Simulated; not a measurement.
Reaction (substitution at a C–C bond): `ClCCCCl` + `[OH][AlH2]` → `[AlH2][O]CCCl` + `CCl`

Computed with an electronic-structure code on PBE0-D4/def2-TZVP structures; ΔE is electronic, products minus reactants. CCSD(T)/CBS is the MP2 limit (def2-TZVPP, def2-QZVPP) plus CCSD(T) − MP2 in def2-TZVPP, frozen cores. This one scheme is used for every species. Functionals use def2-TZVPP. Each species was taken in one conformer, which may not be the lowest.

`ClCCCCl`:

Z-matrix (Å, degrees):
```
C
C 1 1.511
Cl 1 1.782 2 110.9
H 1 1.088 2 111.5 3 119.2
H 1 1.091 2 111.5 3 -118.9
C 2 1.512 1 112.8 3 178.0
H 2 1.095 1 109.3 3 58.2
H 2 1.092 1 109.8 3 -59.1
Cl 6 1.788 2 112.2 1 64.3
H 6 1.089 2 110.9 1 -176.8
H 6 1.090 2 111.8 1 -55.2
```

`[OH][AlH2]`:

```xyz
5

O    -0.111   -0.705   -0.985
Al    0.052    0.441    0.254
H    -0.187   -1.644   -0.827
H     0.082   -0.037    1.765
H     0.164    1.945   -0.206
```

`[AlH2][O]CCCl`:

Z-matrix (Å, degrees):
```
C
O 1 1.397
C 1 1.514 2 108.9
H 1 1.096 2 109.8 3 119.3
H 1 1.098 2 112.3 3 -121.2
Al 2 1.692 1 133.6 3 123.4
Cl 3 1.779 1 110.2 2 177.9
H 3 1.089 1 110.7 2 58.7
H 3 1.090 1 111.1 2 -63.0
H 6 1.583 2 118.2 1 -0.7
H 6 1.575 2 115.9 1 179.6
```

`CCl`:

Z-matrix (Å, degrees):
```
C
Cl 1 1.773
H 1 1.088 2 108.6
H 1 1.087 2 108.7 3 -120.0
H 1 1.088 2 108.7 3 120.0
```

(1) Is it downhill or uphill in electronic energy at CCSD(T)/CBS, and by how much? (Estimate.)

(2) What do these levels give: LDA (SPW92), PBE-D4, r2SCANh, r2SCAN0, RPA@PBE/def2-TZVPP, HF/def2-SVP, MP2/def2-TZVPP, SCS-MP2/def2-TZVPP, CCSD(T)/def2-TZVPP, HF/def2-QZVPP, HF/CBS(def2), MP2/CBS(def2)? (An estimate is asked.)

Largest T1 diagnostic among the species: 0.012.

Results:

(1) The program gave: Uphill: ΔE = +0.59 eV.

(2) The program gave: LDA (SPW92) 0.58, PBE-D4 0.53, r2SCANh 0.53, r2SCAN0 0.54, RPA@PBE/def2-TZVPP 0.52, HF/def2-SVP 0.32, MP2/def2-TZVPP 0.64, SCS-MP2/def2-TZVPP 0.57, CCSD(T)/def2-TZVPP 0.57, HF/def2-QZVPP 0.39, HF/CBS(def2) 0.39, MP2/CBS(def2) 0.67 eV.

In def2-TZVPP, CCSD(T) changes the Hartree–Fock value by +0.17 eV (the triples alone add +0.02 eV) and MP2 changes it by +0.25 eV. At CCSD(T), def2-SVP lies −0.11 eV from the extrapolated value and def2-TZVPP −0.03 eV. The D4 term adds +0.03 eV with B3LYP and +0.02 eV with PBE0; it sums over pairs of atoms, weighted by their polarisabilities, and B3LYP, whose exchange is more repulsive, gets the larger term.

B3LYP here is the variant with VWN-RPA as its local correlation; programs differ in this.

Wall-clock times of runs on species here (5 to 11 atoms): PBE-D4/def2-TZVPP single point (4 runs), 0.7 to 3 s each on 2 to 4 threads; PBE0-D4/def2-TZVPP single point (4 runs), 0.7 to 4.4 s each on 2 to 4 threads; PBE0-D4/def2-TZVP relaxation (4 runs), 2.9 to 54 s each on 2 to 4 threads; MP2/def2-QZVPP single point (2 runs), 24 to 34 s each on 4 threads; CCSD(T)/def2-TZVPP single point (4 runs), 2.9 s to 3.2 min each on 2 to 4 threads; PBE0-D4/def2-TZVP vibrational analysis (4 runs), 16 s to 3.1 min each on 2 to 4 threads. The processor was Arm Neoverse V1 (where recorded). Some hosts were shared, and the program was a development build.
